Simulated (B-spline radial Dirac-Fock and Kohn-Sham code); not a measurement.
## Ac⁴⁷⁺: eigenvalues, ΔSCF and the reference

System: the Ac⁴⁷⁺ ion in the configuration 1s2 2s2 2p6 3s2 3p6 3d10 4s2 4p6 4d6.

The density-functional columns are spherical, spin-unpolarised Dirac-Kohn-Sham results without Breit or QED terms: −ε is minus the orbital energy of the initial state and ΔSCF the difference of two total energies. The reference in the last column comes from relaxed Dirac-Fock hole states (ΔSCF) with Breit and QED corrections and a finite nucleus. All numbers are from a radial finite-basis atomic code, in eV; a selection of levels is shown. The Kohn-Sham columns are given as differences from the reference. For the 1s level of heavy atoms much of the gap between ΔSCF and the reference is the Breit and QED part, -657.2 eV here; for other levels the error of the functional can be larger.

```
level  LDA −ε − DF  LDA ΔSCF − DF  Dirac-Fock
    K       -111.9         +650.4    109062.8
   L1       -211.9          -40.8     22160.9
   L2       -144.3          +69.9     21392.2
   L3       -178.5           -2.5     18179.1
   M1       -130.4          -60.8      7253.4
   M2       -106.2          -32.4      6913.0
   M3       -104.9          -38.3      6154.0
   M4        -77.6           -0.9      5621.1
   M5        -80.2           -5.8      5466.4
   N1        -59.3          -22.8      3250.7
   N2        -42.6           -5.6      3093.3
   N3        -44.1           -9.7      2854.0
 N4,5        -31.6           +3.6      2591.0
```

Values without a named source are computed, but for edge energies of neutral atoms, which are taken from tables.
